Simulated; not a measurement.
Values are calculated unless marked as measured or tabulated.
K+, configuration [Ne] 3s2 3p5.5 4p0.5 (fractional occupations, a model configuration). Code: a radial shooting solver on a logarithmic mesh with Libxc functionals. Model: scalar-relativistic Kohn-Sham, PBEsol, spin-polarised, spherical densities, finite nucleus; open shells are filled with parallel spins first; Fermi nuclear charge, rms radius 3.4349 fm.

Local quantities along the radius. ELF = 1/(1 + alpha^2) is the electron localisation function; alpha = (tau - tau_W)/tau_unif compares the Pauli kinetic energy density with that of the uniform gas (summed over spins); 4 pi r^2 rho is in e/bohr. tau is taken from the large components.

r (bohr)	ELF	alpha	4 pi r^2 rho
0.002644	1.000	0.01244	0.3834
0.003498	1.000	0.01274	0.6462
0.004592	1.000	0.01328	1.062
0.006075	1.000	0.01417	1.748
0.007975	1.000	0.01552	2.788
0.01055	1.000	0.01765	4.402
0.01385	1.000	0.02090	6.658
0.01832	0.999	0.02637	9.788
0.02405	0.999	0.03559	13.52
0.03182	0.997	0.05350	17.58
0.04177	0.992	0.08993	20.84
0.05527	0.969	0.1789	22.22
0.07255	0.859	0.4056	20.96
0.09599	0.506	0.9871	17.89
0.127	0.256	1.705	15.83
0.1667	0.353	1.354	17.31
0.2206	0.679	0.6880	21.30
0.2895	0.839	0.4375	22.65
0.3831	0.832	0.4494	17.76
0.5028	0.480	1.041	9.938
0.6653	0.105	2.925	5.427
0.8733	0.450	1.105	5.841
1.155	0.859	0.4059	6.525
1.517	0.863	0.3990	4.688
2.007	0.665	0.7091	1.991
2.634	0.111	2.832	0.5440
3.485	0.021	6.784	0.1660
4.611	0.182	2.120	0.1301
6.053	0.204	1.977	0.07837
8.008	0.066	3.755	0.02217
10.51	0.006	12.59	0.002752

On this mesh the ELF has minima near r = 0.13, 0.67, 3.5 bohr, which separate the shells, and maxima near 0.33 (0.86), 1.3 (0.88), 5.3 (0.23).

Self-consistent cycle (total energy in hartree, residual of the potential): 1: -600.432900, 2e+00; 2: -600.635135, 1e+00; 3: -600.725124, 2e-01; 4: -600.726812, 2e-02; 5: -600.726865, 5e-03; 6: -600.726871, 5e-04; 7: -600.726872, 1e-04; 8: -600.726872, 4e-05; 9: -600.726872, 8e-06; 10: -600.726872, 4e-06; 11: -600.726872, 2e-07; 12: -600.726872, 2e-08; 13: -600.726872, 4e-09; 14: -600.726872, 4e-10.

The calculation behind this took 0.17 s (wall time) on one thread of Arm Neoverse N1. The host was shared with other jobs, which can slow a run.
